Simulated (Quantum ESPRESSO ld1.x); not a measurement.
The numbers below are computed, except where a source is named.
Species: U LXXVIII. Configuration: [Ne] 3s2 3p3 (the NIST ground configuration). Code: ld1.x of Quantum ESPRESSO 7.5. Model: scalar-relativistic Kohn-Sham, LDA (Slater exchange, Perdew-Zunger correlation), spin-polarised, spherical densities, point nucleus; open shells are filled with parallel spins first.

Radial electron density D(r) = 4 pi r^2 rho(r):

r (bohr),D(r) (e/bohr),spin D(r)
0.0005455,9.859,-0.000371
0.0006102,11.50,-0.000369
0.000688,13.53,-0.000335
0.0007695,15.73,-0.000255
0.0008676,18.45,-0.0000883
0.0009704,21.36,0.000183
0.001094,24.93,0.000663
0.001224,28.71,0.00137
0.00138,33.30,0.00255
0.001543,38.12,0.00422
0.00174,43.87,0.00690
0.001946,49.80,0.0106
0.002195,56.77,0.0165
0.002455,63.80,0.0245
0.002768,71.84,0.0369
0.003096,79.71,0.0536
0.00349,88.39,0.0793
0.003904,96.52,0.113
0.004402,105.0,0.165
0.004923,112.4,0.233
0.005551,119.5,0.335
0.006209,124.9,0.466
0.007,129.1,0.659
0.00783,131.2,0.902
0.008828,131.4,1.25
0.009875,129.7,1.68
0.01113,126.0,2.26
0.01245,121.5,2.95
0.01404,116.4,3.86
0.0157,112.3,4.86
0.01771,110.0,6.06
0.01981,110.8,7.26
0.02233,115.4,8.51
0.02498,123.2,9.49
0.02816,134.3,10.2
0.0315,145.3,10.2
0.03552,155.0,9.45
0.03972,159.1,7.93
0.04479,155.7,5.57
0.0501,144.6,3.08
0.05648,125.2,0.835
0.06318,103.3,-0.0262
0.07123,80.57,1.23
0.07968,63.98,4.80
0.08983,53.68,10.8
0.1005,50.48,17.4
0.1133,50.61,23.4
0.1267,50.08,26.3
0.1429,45.64,25.7
0.1598,37.41,21.8
0.1802,26.20,15.7
0.2015,16.19,9.94
0.2272,8.117,5.12
0.2542,3.563,2.31
0.2866,1.195,0.799
0.3205,0.3473,0.239
0.3614,0.07146,0.0510
0.4042,0.01252,0.00925
0.4558,0.001411,0.00108
0.5098,0.0001322,0.000105

D(r) has 3 maxima, at r = 0.00841, 0.0404, 0.117 bohr, and minima at 0.0183, 0.105 bohr, inside which lie 1.92, 10.74 electrons.

Run time: the calculation behind this needed 0.6 s on one thread (processor not recorded).
